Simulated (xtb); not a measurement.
BeCl, doublet, at a GFN2-xTB geometry of the parent state (such geometries of metal compounds can be far from the true shape) (a state made from the parent by changing its charge; the spin is typed, not shown lowest); GFN0-xTB (xtb 6.7.1).

Here is a job for xtb.
```
$ xtb mol.xyz --gfn 0 --chrg 0 --uhf 1 --json

# file mol.xyz
2

Be    -0.00000000    -0.00000000    -1.34550453
Cl     0.00000000     0.00000000     0.31658930
```

It wrote (shortened):

```
   ID    Z sym.   atoms
    1    4 Be     1
    2   17 Cl     2

           -------------------------------------------------
          |                Calculation Setup                |
           -------------------------------------------------

           -------------------------------------------------
          |                 G F N 0 - x T B                 |
           -------------------------------------------------

          ...................................................
          :                      SETUP                      :
          :.................................................:
          :  # basis functions                  14          :
          :  # atomic orbitals                  13          :
          :  # shells                            5          :
          :  # electrons                         9          :
          :  electronic temp.          300.0000000     K    :
          :  accuracy                    1.0000000          :
          :  -> integral cutoff          0.2500000E+02      :
          :  -> integral neglect         0.1000000E-07      :
          ...................................................

         :::::::::::::::::::::::::::::::::::::::::::::::::::::
         ::                     SUMMARY                     ::
         :::::::::::::::::::::::::::::::::::::::::::::::::::::
         :: total energy              -5.051708981207 Eh    ::
         :: gradient norm              0.067876190515 Eh/a0 ::
         :: HOMO-LUMO gap              5.463320917581 eV    ::
         ::.................................................::
         :: H0 energy                 -5.056969287085 Eh    ::
         :: repulsion energy           0.021794191388 Eh    ::
         :: electrostat energy        -0.016308321665 Eh    ::
         :: -> Gsolv                   0.000000000000 Eh    ::
         ::    -> Gsasa                0.000000000000 Eh    ::
         ::    -> Gshift               0.000000000000 Eh    ::
         :: dispersion energy         -0.000225563846 Eh    ::
         :: short-range corr.          0.000000000000 Eh    ::
         :: add. restraining           0.000000000000 Eh    ::
         :: total charge               0.000000000000 e     ::
         :::::::::::::::::::::::::::::::::::::::::::::::::::::

           -------------------------------------------------
          |                Property Printout                |
           -------------------------------------------------

    * Orbital Energies and Occupations

         #    Occupation            Energy/Eh            Energy/eV
      -------------------------------------------------------------
         1        2.0000           -0.9763029             -26.5666
         2        2.0000           -0.4668077             -12.7025
         3        2.0000           -0.4611969             -12.5498
         4        2.0000           -0.4611969             -12.5498
         5        1.0000           -0.3259606              -8.8698 (HOMO)
         6                         -0.1251872              -3.4065 (LUMO)
         7                         -0.1251872              -3.4065
         8                         -0.0665494              -1.8109
         9                         -0.0641147              -1.7446
        10                         -0.0641147              -1.7446
        11                         -0.0090318              -0.2458
        12                         -0.0090318              -0.2458
        13                          0.7070510              19.2398
      -------------------------------------------------------------
                  HL-Gap            0.2007733 Eh            5.4633 eV
             Fermi-level            0.0000000 Eh            0.0000 eV

     #   Z          covCN         q      C6AA      α(0)
     1   4 Be       0.765     0.223   112.503    29.016
     2  17 Cl       0.765    -0.223   104.038    15.590

 Mol. C6AA /au·bohr⁶  :        406.033798
 Mol. C8AA /au·bohr⁸  :      17523.607570
 Mol. α(0) /au        :         44.606260

Wiberg/Mayer (AO) data.
largest (>0.10) Wiberg bond orders for each atom

 ---------------------------------------------------------------------------
     #   Z sym  total        # sym  WBO       # sym  WBO       # sym  WBO
 ---------------------------------------------------------------------------
     1   4 Be   0.945 --     2 Cl   0.945
     2  17 Cl   0.945 --     1 Be   0.945
 ---------------------------------------------------------------------------

Topologies differ in total number of bonds
Writing topology from bond orders to xtbtopo.mol

 dipole moment from electron density (au)
     X       Y       Z
   0.0000   0.0000  -0.8720  total (Debye):    2.216

           -------------------------------------------------
          | TOTAL ENERGY               -5.051708981207 Eh   |
          | GRADIENT NORM               0.067876190515 Eh/α |
          | HOMO-LUMO GAP               5.463320917581 eV   |
           -------------------------------------------------

normal termination of xtb
```
